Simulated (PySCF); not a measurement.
Ionisation energy of Pu²⁺ by level of theory

Pu²⁺ [Rn] 5f6 (7F) → Pu³⁺ [Rn] 5f5 (high-spin determinant), as a difference of total energies. Computed with PySCF 2.14 in ANO-RCC-VTZP (9s8p6d4f2g1h, 120 functions), with the spin-free X2C one-electron Hamiltonian (Gaussian nucleus). Correlated levels: valence: [Xe] 4f14 5d10 frozen. The calculations carry no spin-orbit coupling.

```json
{"method": "UHF", "ionisation energy (eV)": "19.589"}
{"method": "MP2 (valence)", "ionisation energy (eV)": "21.879"}
{"method": "SCS-MP2 (valence)", "ionisation energy (eV)": "21.058"}
{"method": "CCSD (valence)", "ionisation energy (eV)": "21.421"}
{"method": "CCSD(T) (valence)", "ionisation energy (eV)": "21.568"}
```

Problem. How much does correlation contribute at CCSD(T) (valence)?

Solution. 21.568 − (19.589) = 1.979 eV, measured against UHF.

A first-order spin-orbit estimate (lowest level to lowest level, LS coupling) adds -0.388 eV.

Errors of the correlated levels include the incompleteness of this basis and the frozen core.

One determinant can mix LS terms or lose the atom's symmetry, so its energy needn't be that of a pure term.

For comparison: 21.1 ± 0.4 eV (semi-empirical (NIST evaluation); NIST Atomic Spectra Database, ionization energies).
